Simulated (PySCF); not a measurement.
Bonding in `C#CC#C[SiH2]SC`

Compound: C5H6SSi.
Numbering: `[CH:1]#[C:2][C:3]#[C:4][SiH2:5][S:6][CH3:7]` (hydrogens: H8 on C1; H9, H10 on Si5; H11, H12, H13 on C7)

Cartesian coordinates in Å at the GFN2-xTB level; atoms count from 1:
```xyz
13
C5H6SSi angstrom
C      3.978    0.333   -0.629
C      2.910   -0.058   -0.228
C      1.701   -0.481    0.220
C      0.622   -0.875    0.616
Si    -1.052   -1.334    1.233
S     -2.148    0.492    1.561
C     -2.057    1.216   -0.105
H      4.909    0.668   -0.976
H     -0.996   -1.959    2.542
H     -1.740   -2.097    0.192
H     -2.578    0.577   -0.812
H     -2.540    2.186   -0.054
H     -1.016    1.333   -0.393
```

Bond orders from the PBE0/pcSseg-1 density (PySCF). Geometry: GFN2-xTB, one conformer, isolated molecule.

How far do the computed orders between heavy atoms stray from the drawn ones?

The largest departure is 0.804, at C1–C2 (drawn triple, 2.196). Drawn double or triple, more than 0.30 short of the drawn order: C1–C2 (2.196) and C3–C4 (2.203).

Set the Mayer orders of the bonds between heavy atoms beside their lengths.

| bond | drawn as | length (Å) | Mayer order |
| --- | --- | --- | --- |
| C1–C2 | triple | 1.206 | 2.196 |
| C2–C3 | single | 1.357 | 0.887 |
| C3–C4 | triple | 1.215 | 2.203 |
| C4–Si5 | single | 1.842 | 0.939 |
| Si5–S6 | single | 2.155 | 0.981 |
| S6–C7 | single | 1.819 | 0.995 |

Bonds between the same two heavy elements. C–C: lowest C2–C3 (0.887, 1.357 Å), highest C3–C4 (2.203, 1.215 Å).

And the bonds to hydrogen?

C–H: 0.94 to 1.14 (4 bonds); H–Si: 0.93 to 0.94 (2 bonds).

Sum the orders of all bonds at each heavy atom with more than one neighbour and set the sums beside the valence in the SMILES.

C1 3.338 (drawn 4), C2 3.083 (drawn 4), C3 3.090 (drawn 4), C4 3.142 (drawn 4), Si5 3.788 (drawn 4), S6 1.976 (drawn 2), C7 3.847 (drawn 4). Orders between atoms that aren't bonded are not in these sums.

Mayer orders depend on the basis set.

Run time: the PBE0/pcSseg-1 NMR shielding run behind this (13 atoms in its input) took 25 s on one thread of Arm Neoverse V2, with a peak memory of 0.73 GiB. The host was shared with other jobs.
